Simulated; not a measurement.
Sm2+, configuration [Kr] 4d10 4f6 5p6 6p2 (not the ground configuration). All-electron calculation, scalar-relativistic Kohn-Sham, PBEsol, spin-polarised, spherical densities, point nucleus; open shells are filled with parallel spins first (spin-orbit coupling, left out, can overturn this in heavy ions). Program: a radial shooting solver on a logarithmic mesh with Libxc functionals.

Normalised radial functions P(r) = r R(r), r in bohr:

| r | 4d down |
|---|---|
| 0.001482 | 0.0000 |
| 0.002009 | 0.0001 |
| 0.002723 | 0.0001 |
| 0.00369 | 0.0003 |
| 0.005001 | 0.0006 |
| 0.006778 | 0.0014 |
| 0.009186 | 0.0033 |
| 0.01245 | 0.0074 |
| 0.01687 | 0.0164 |
| 0.02287 | 0.0354 |
| 0.03099 | 0.0736 |
| 0.042 | 0.1451 |
| 0.05692 | 0.2665 |
| 0.07714 | 0.4440 |
| 0.1046 | 0.6460 |
| 0.1417 | 0.7703 |
| 0.192 | 0.6495 |
| 0.2603 | 0.1590 |
| 0.3527 | -0.5945 |
| 0.478 | -1.2183 |
| 0.6479 | -1.3280 |
| 0.878 | -0.9503 |
| 1.19 | -0.4582 |
| 1.613 | -0.1430 |
| 2.186 | -0.0258 |
| 2.962 | -0.0023 |
| 4.015 | -0.0001 |
| 5.441 | 0.0000 |
| 7.374 | 0.0000 |
| 9.993 | 0.0000 |

4d down: eigenvalue -153.26 eV, 1 radial node at r = 0.279 bohr, <r> = 0.671 bohr, 90 % of the charge inside 1.01 bohr.

Timing: the run behind this took 0.35 s (wall time) on one thread (processor not recorded).
